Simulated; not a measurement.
```yaml
crystal:
  periodic: [false, false, false]
  atoms:
    - {symbol: F, position_ang: [1.570710, 1.185949, 3.366945]}
    - {symbol: P, position_ang: [1.590082, -0.130515, 2.579224]}
    - {symbol: F, position_ang: [3.017079, 0.197512, 1.982325]}
    - {symbol: F, position_ang: [0.992482, 1.407233, 0.776082]}
    - {symbol: F, position_ang: [2.066796, -1.179412, 3.702263]}
    - {symbol: F, position_ang: [1.399544, -1.260635, 1.368617]}
    - {symbol: F, position_ang: [-0.035157, -0.236593, 2.675885]}
    - {symbol: C, position_ang: [-3.229038, -0.975672, 1.206368]}
    - {symbol: C, position_ang: [-2.394432, -1.960635, 0.622819]}
    - {symbol: C, position_ang: [-1.303312, -1.465898, -0.107520]}
    - {symbol: C, position_ang: [-1.036588, -0.090482, -0.362442]}
    - {symbol: C, position_ang: [-2.053214, 0.827903, 0.146652]}
    - {symbol: C, position_ang: [-3.153870, 0.323794, 0.933362]}
    - {symbol: I, position_ang: [-1.895202, 2.837343, -0.298178]}
    - {symbol: C, position_ang: [1.153541, 1.003760, -0.580765]}
    - {symbol: C, position_ang: [2.317033, 1.349608, -1.201886]}
    - {symbol: C, position_ang: [2.506146, 0.918490, -2.540044]}
    - {symbol: C, position_ang: [1.443751, 0.239935, -3.229109]}
    - {symbol: C, position_ang: [0.315785, -0.119038, -2.515558]}
    - {symbol: C, position_ang: [0.054539, 0.260973, -1.105410]}
    - {symbol: H, position_ang: [-4.179057, -1.337631, 1.766713]}
    - {symbol: H, position_ang: [-2.533536, -3.042762, 0.865781]}
    - {symbol: H, position_ang: [-0.557770, -2.196015, -0.449339]}
    - {symbol: H, position_ang: [-3.843724, 1.078915, 1.324267]}
    - {symbol: H, position_ang: [3.050952, 1.840693, -0.642707]}
    - {symbol: H, position_ang: [3.458537, 1.264069, -3.032662]}
    - {symbol: H, position_ang: [1.549086, -0.080278, -4.207230]}
    - {symbol: H, position_ang: [-0.452375, -0.707873, -2.973507]}
basis:
  gaussian: {orbitals: def2-TZVPP, fitting: {mean_field: def2-universal-jkfit}, nuclear_model: gaussian}
hamiltonian: {xc: {name: HF}}
scf: {omitted_lower_state_checks: [starts]}
```

```sh
$ dft run in.yaml --threads 2 --pin off --events-out ev --progress --plain --max-ram 32768MiB --backend cuda --devices 0, --max-vram 18GiB
```

Shortened log:

```
Functional definition: HF
1852 factors; integrals over basis functions are off by at most 1.6e0 eV
mean field evaluation 1: about -46073.2463 eV, gradient 7.5e1 eV
mean field evaluation 2: about -46082.7400 eV, gradient 4.2e1 eV
mean field evaluation 4: about -46085.7694 eV, gradient 3.2e0 eV
mean field evaluation 8: about -46085.7967 eV, gradient 3.1e-4 eV
mean field -46085.79665815 eV, -1693.6217891122 hartree, gradient 2.2e-5 eV, S^2 0.000000; 0 other end points of the search recorded, 0 dependent functions left out
reference -46085.79665815 eV, -1693.6217891122 hartree; 87, 87 occupied and 675, 675 virtual orbitals, 1852 factors
Total energy: -46085.79665815 eV, -1693.6217891122 hartree
Checks for a lower state left out: starts
```

Hardware: 2 threads of AMD EPYC 7R13 on a shared host and a share (18 GiB) of an NVIDIA H100 80GB HBM3. Wall time 7 s.

In the def2 sets I takes a core potential; there is no spin–orbit coupling.
